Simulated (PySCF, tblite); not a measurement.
Isomers of C4H4O3Si, one GFN2-xTB conformer each. Single-point energies are computed at PBE0/pcSseg-1 (PySCF, gas phase, no added dispersion term), electronic only.

**Question.** Rank them by PBE0/pcSseg-1 energy, lowest first (kJ/mol).
A. `[O:1]=[c:2]1[cH:3][c:4]([O:5][SiH3:6])[c:7]1=[O:8]` with C3–C4–O5–Si6 180°
B. `C#C[Si@@H]1OCC(=O)O1`
C. `[O:1]=[CH:2][O:3][C:4]1=[CH:5][SiH2:6][C:7]1=[O:8]` with O1–C2–O3–C4 0°, C2–O3–C4–C5 1°
D. `O=C=C1CC(=O)[SiH2]O1`
E. `[CH:1]#[C:2][C:3](=[O:4])[O:5][SiH2:6][CH:7]=[O:8]` with C2–C3–O5–Si6 180°, C3–O5–Si6–C7 179°, O5–Si6–C7–O8 178°
F. `[O:1]=[CH:2][O:3][C:4]1=[CH:5][C:6](=[O:7])[SiH2:8]1` with O1–C2–O3–C4 0°, C2–O3–C4–C5 180°

**Answer.** B (0.0), A (139.4), D (169.4), F (178.6), C (185.9), E (215.0).

Neighbours about 10 kJ/mol apart or less (O=C=C1CC(=O)[SiH2]O1 and O=COC1=CC(=O)[SiH2]1; O=COC1=CC(=O)[SiH2]1 and O=COC1=C[SiH2]C1=O) can change places with a better method, another conformer or zero-point energy. GFN2-xTB itself gives, in the same order: 0.0, 120.8, 127.4, 255.7, 280.1, 232.5. Both levels put the same isomer lowest; measured from each level's own lowest isomer, the values differ by up to 94.2 kJ/mol (O=COC1=C[SiH2]C1=O: 280.1 against 185.9).

**Question.** Which frontier levels, dipoles and rotational constants go with these structures?

**Answer.** 
```tsv
SMILES	HOMO (eV, PBE0/pcSseg-1)	LUMO (eV)	dipole (D)	A, B, C (MHz)
C#C[Si@@H]1OCC(=O)O1	-8.09	-1.11	3.64	3777, 1209, 1073
O=c1cc(O[SiH3])c1=O	-7.13	-2.13	4.90	4558, 1068, 874.2
O=C=C1CC(=O)[SiH2]O1	-6.27	-1.75	1.05	3540, 1178, 898.7
O=COC1=CC(=O)[SiH2]1	-6.63	-1.89	3.98	4395, 1206, 957.4
O=COC1=C[SiH2]C1=O	-7.15	-2.00	1.65	3384, 1205, 898.0
C#CC(=O)O[SiH2]C=O	-7.30	-2.00	2.88	4669, 803.6, 691.2
```

**Question.** What happens when harmonic zero-point energies from GFN2-xTB frequencies are added?

**Answer.** 
| SMILES | ZPE (kJ/mol) | electronic (kJ/mol) | with ZPE (kJ/mol) |
| --- | --- | --- | --- |
| C#C[Si@@H]1OCC(=O)O1 | 190.3 | 0.0 | 0.0 |
| O=c1cc(O[SiH3])c1=O | 176.5 | 139.4 | 125.6 |
| O=C=C1CC(=O)[SiH2]O1 | 182.6 | 169.4 | 161.7 |
| O=COC1=CC(=O)[SiH2]1 | 182.4 | 178.6 | 170.7 |
| O=COC1=C[SiH2]C1=O | 180.6 | 185.9 | 176.2 |
| C#CC(=O)O[SiH2]C=O | 172.9 | 215.0 | 197.6 |

The zero-point energies span 17.4 kJ/mol. The order is unchanged.

Wall time of the runs with 12 atoms in the input: PBE0/pcSseg-1 NMR shielding in PySCF (6 runs), 63 to 87 s each. They ran on one thread of Intel Xeon at 2.5 GHz. Each time covers all that its run computed. The hosts were shared with other jobs, which can slow a run.
